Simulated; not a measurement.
Input file:

```yaml
crystal:
  periodic: [false, false, false]
  atoms:
    - { symbol: In, position_ang: [1.599321, 1.571662, -0.892569] }
    - { symbol: H, position_ang: [-0.213765, 0.374512, -1.627057] }
    - { symbol: O, position_ang: [-0.770168, 1.458136, -1.273352] }
    - { symbol: O, position_ang: [0.81481, 0.033282, 1.164492] }
    - { symbol: H, position_ang: [0.546436, -0.300842, -1.815845] }
    - { symbol: P, position_ang: [0.344109, -1.587754, 0.794961] }
    - { symbol: H, position_ang: [-1.332399, 1.246559, -0.499706] }
    - { symbol: H, position_ang: [0.169446, 0.501732, 1.732103] }
    - { symbol: H, position_ang: [-0.997495, -1.355034, 0.303525] }
    - { symbol: H, position_ang: [-0.160294, -1.942353, 2.113448] }
basis:
  gaussian: { orbitals: def2-SVP }
hamiltonian:
  xc: blyp
  dispersion: d4
phonons: {}
```

Run as:

```bash
$ dft run input.yaml --threads 2 --pin off --max-ram 3072MiB --backend cpu --events-out ev --progress --plain --runs-dir out
```

Hardware: 2 threads of Intel(R) Xeon(R) 6975P-C (Granite Rapids), with other jobs on the host.

Problem. Roughly how long does this run take, and how much memory?

Solution. 35 s, with a peak of 0.16 GiB, for 0 ionic steps.
